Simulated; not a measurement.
The numbers below are computed, except where a source is named.
The bismuth ion Bi4+, configuration [Xe] 4f14 5d10 6s1.

Level of theory: scalar-relativistic Kohn-Sham, exchange-only B88, spin-polarised, spherical densities, finite nucleus; open shells are filled with parallel spins first (spin-orbit coupling, left out, can overturn this in heavy ions); Fermi nuclear charge, rms radius 5.5211 fm (a radial shooting solver on a logarithmic mesh with Libxc functionals).

Energy parts (hartree):
total: -21517.5973
kinetic: 24393.1305
electron-nucleus: -53659.3149
Hartree: 8138.5338
exchange: -389.9468

Orbitals (lengths in bohr, moments of r in powers of bohr):
| orbital | occ. | eigenvalue (hartree) | <r^4> |
|---|---|---|---|
| 1s up | 1 | -3331.910 | 3.330e-07 |
| 1s down | 1 | -3331.909 | 3.330e-07 |
| 2s up | 1 | -599.9193 | 0.00004780 |
| 2s down | 1 | -599.9187 | 0.00004780 |
| 2p up | 3 | -513.6387 | 0.00003997 |
| 2p down | 3 | -513.6381 | 0.00003997 |
| 3s up | 1 | -145.9207 | 0.001711 |
| 3s down | 1 | -145.9199 | 0.001711 |
| 3p up | 3 | -121.2571 | 0.001919 |
| 3p down | 3 | -121.2563 | 0.001919 |
| 3d up | 5 | -96.42134 | 0.001473 |
| 3d down | 5 | -96.42070 | 0.001473 |
| 4s up | 1 | -34.60776 | 0.03704 |
| 4s down | 1 | -34.60653 | 0.03704 |
| 4p up | 3 | -26.52254 | 0.04987 |
| 4p down | 3 | -26.52113 | 0.04986 |
| 4d up | 5 | -17.26358 | 0.06649 |
| 4d down | 5 | -17.26195 | 0.06648 |
| 4f up | 7 | -7.06782 | 0.1039 |
| 4f down | 7 | -7.06604 | 0.1038 |
| 5s up | 1 | -7.24975 | 0.8547 |
| 5s down | 1 | -7.24674 | 0.8519 |
| 5p up | 3 | -4.97535 | 1.504 |
| 5p down | 3 | -4.97030 | 1.489 |
| 5d up | 5 | -2.43467 | 4.595 |
| 5d down | 5 | -2.41817 | 4.433 |
| 6s up | 1 | -1.85938 | 26.05 |
| 6s down | 0 | -1.80810 | 26.08 |

The highest occupied level is 6s up at -50.596 eV. The electron density at the nucleus is 3.215e+06 e/bohr^3 (large components only).

Time and hardware: the calculation behind this took 0.27 s on one thread (processor not recorded).
